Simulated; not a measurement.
The rubidium ion Rb+, configuration [Ar] 3d9 4s2 4p6 5p1 (not the ground configuration). Calculated with a radial shooting solver on a logarithmic mesh with Libxc functionals: Dirac Kohn-Sham, Wu-Cohen GGA, spin-unpolarised, spherical densities, finite nucleus; open shells are shared between the two j in proportion to 2j + 1; Fermi nuclear charge, rms radius 4.2036 fm.

Radial electron density D(r) = 4 pi r^2 rho(r):

```
   r/bohr * D(r) (the largest magnitude, 55.2, reaches the edge; | marks zero)
 0.001582 |*
 0.001827 | *
 0.002127 | *
 0.002456 |  *
 0.002859 |   *
 0.003302 |   *
 0.003844 |     *
 0.004439 |      *
 0.005168 |        *
 0.006017 |           *
 0.006949 |             *
 0.008089 |                 *
 0.009342 |                    *
  0.01088 |                        *
  0.01256 |                             *
  0.01462 |                                 *
  0.01689 |                                     *
  0.01966 |                                         *
  0.02289 |                                            *
  0.02643 |                                             *
  0.03077 |                                             *
  0.03554 |                                            *
  0.04137 |                                         *
  0.04778 |                                       *
  0.05562 |                                      *
  0.06423 |                                      *
  0.07478 |                                         *
  0.08705 |                                              *
   0.1005 |                                                   *
    0.117 |                                                      *
   0.1352 |                                                      *
   0.1574 |                                                 *
   0.1817 |                                          *
   0.2116 |                                   *
   0.2443 |                              *
   0.2844 |                               *
   0.3311 |                                  *
   0.3824 |                                     *
   0.4452 |                                     *
   0.5142 |                                *
   0.5986 |                        *
   0.6913 |                *
   0.8048 |          *
   0.9294 |       *
    1.082 |       *
     1.26 |      *
    1.455 |      *
    1.693 |    *
    1.956 |  *
    2.277 | *
    2.629 |*
    3.061 *
    3.535 *
    4.116 *
    4.791 *
    5.533 *
    6.442 *
    7.439 *
    8.661 *
       10 *
    11.64 *
    13.45 *
```

D(r) has 3 maxima, at r = 0.0284, 0.126, 0.408 bohr, and minima at 0.0584, 0.263 bohr, inside which lie 2.08, 11.00 electrons.

The calculation behind this took 0.16 s of wall time on one thread (processor not recorded).
